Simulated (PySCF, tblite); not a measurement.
Isomers of C5H13OPSSi, one GFN2-xTB conformer each. Single-point energies are computed at PBE0/pcSseg-1 (PySCF, gas phase, no added dispersion term), electronic only.

```json
{"SMILES": "CO[Si@H]1CC[P@@H](=S)CC1", "GFN2-xTB relative energy (kJ/mol)": "0.0"}
{"SMILES": "O=P1(C[SiH3])CCSCC1", "GFN2-xTB relative energy (kJ/mol)": "19.3"}
{"SMILES": "[SiH3]CP1(=S)CCOCC1", "GFN2-xTB relative energy (kJ/mol)": "92.9"}
{"SMILES": "CC[P@](=S)(C[SiH3])C(C)=O", "GFN2-xTB relative energy (kJ/mol)": "136.1"}
```

Conformers: `[CH3:1][O:2][Si@H:3]1[CH2:4][CH2:5][P@@H:6](=[S:7])[CH2:8][CH2:9]1` with C1–O2–Si3–C4 179°, O2–Si3–C4–C5 70°, Si3–C4–C5–P6 58°, C4–C5–P6–S7 170°, C5–P6–C8–C9 61°; `[O:1]=[P:2]1([CH2:3][SiH3:4])[CH2:5][CH2:6][S:7][CH2:8][CH2:9]1` with O1–P2–C3–Si4 53°, O1–P2–C5–C6 60°, P2–C5–C6–S7 70°, C5–C6–S7–C8 -67°, C6–S7–C8–C9 67°; `[SiH3:1][CH2:2][P:3]1(=[S:4])[CH2:5][CH2:6][O:7][CH2:8][CH2:9]1` with Si1–C2–P3–S4 58°, C2–P3–C5–C6 163°, P3–C5–C6–O7 -64°, C5–C6–O7–C8 70°, C6–O7–C8–C9 -70°; `[CH3:1][CH2:2][P@:3](=[S:4])([CH2:5][SiH3:6])[C:7]([CH3:8])=[O:9]` with C1–C2–P3–S4 63°, C2–P3–C5–Si6 -155°, C2–P3–C7–C8 -51°.

Question: What does PBE0/pcSseg-1 give for the same structures?

Answer: 
```tsv
SMILES	PBE0/pcSseg-1 E (Eh)	PBE0/pcSseg-1 (kJ/mol)	GFN2-xTB (kJ/mol)	point group
CO[Si@H]1CC[P@@H](=S)CC1	-1301.90063	0.0	0.0	C1
O=P1(C[SiH3])CCSCC1	-1301.86485	93.9	19.3	C1
[SiH3]CP1(=S)CCOCC1	-1301.85800	111.9	92.9	C1
CC[P@](=S)(C[SiH3])C(C)=O	-1301.85342	123.9	136.1	C1
```

Both levels put the same isomer lowest; measured from each level's own lowest isomer, the values differ by up to 74.6 kJ/mol (O=P1(C[SiH3])CCSCC1: 19.3 against 93.9). As drawn, the lowest has an Si–O bond, which the highest lacks; the highest has a C=O bond, which the lowest lacks.

Question: Which frontier levels, dipoles and rotational constants go with these structures?

Answer: 
```csv
SMILES,"HOMO (eV, PBE0/pcSseg-1)",LUMO (eV),dipole (D),"A, B, C (MHz)"
CO[Si@H]1CC[P@@H](=S)CC1,-6.30,0.54,5.75,"1973, 549.4, 521.4"
O=P1(C[SiH3])CCSCC1,-6.57,0.59,2.93,"2232, 582.1, 537.1"
[SiH3]CP1(=S)CCOCC1,-6.53,0.54,3.50,"1647, 666.9, 611.9"
CC[P@](=S)(C[SiH3])C(C)=O,-6.55,-1.68,4.82,"1143, 805.6, 685.6"
```

Question: What happens when harmonic zero-point energies from GFN2-xTB frequencies are added?

Answer: 
| SMILES | ZPE (kJ/mol) | electronic (kJ/mol) | with ZPE (kJ/mol) |
| --- | --- | --- | --- |
| CO[Si@H]1CC[P@@H](=S)CC1 | 449.7 | 0.0 | 0.0 |
| O=P1(C[SiH3])CCSCC1 | 437.8 | 93.9 | 82.1 |
| [SiH3]CP1(=S)CCOCC1 | 440.1 | 111.9 | 102.4 |
| CC[P@](=S)(C[SiH3])C(C)=O | 433.0 | 123.9 | 107.3 |

The zero-point energies span 16.7 kJ/mol. The order is unchanged.

Wall times with 22 atoms in the input, where recorded: PBE0/pcSseg-1 NMR shielding in PySCF (4 runs), 45 s to 3.8 min each. They ran on one thread of Arm Neoverse V1 (where recorded). Each time covers all that its run computed. Some hosts were shared, so the times are rough.
